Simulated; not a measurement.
Values are calculated unless marked as measured or tabulated.
All-electron atom: neutral palladium in [Kr] 4d9 5d1 (not the ground configuration). Code: a radial shooting solver on a logarithmic mesh with Libxc functionals. Model: scalar-relativistic Kohn-Sham, OLYP, spin-unpolarised, spherical densities, point nucleus.

Radial electron density D(r) = 4 pi r^2 rho(r):

r (bohr)  D(r) (e/bohr)
0.001291          1.814
0.001792          3.213
0.002488          5.590
0.003453          9.486
0.004794          15.55
0.006655          24.31
0.009313          35.89
0.01293           47.92
0.01795           56.81
0.02491           58.33
0.03458           53.08
0.04839           50.78
0.06718           61.30
0.09326           73.67
0.1295            65.65
0.1797            49.67
0.2495            55.16
0.3491            54.71
0.4846            28.16
0.6727            15.54
0.9339            17.30
1.296             11.62
1.8               4.509
2.518             1.183
3.496            0.2362
4.853           0.06039
6.737           0.08179
9.352            0.1263
12.98           0.06006
18.17           0.01507
25.22          0.001730

D(r) has 5 maxima, at r = 0.0225, 0.0986, 0.297, 0.904, 9.28 bohr, and minima at 0.0443, 0.193, 0.673, 5.34 bohr, inside which lie 2.01, 11.12, 28.98, 45.06 electrons.

Run time: the run behind this needed 0.3 s (wall time) on one thread (processor not recorded).
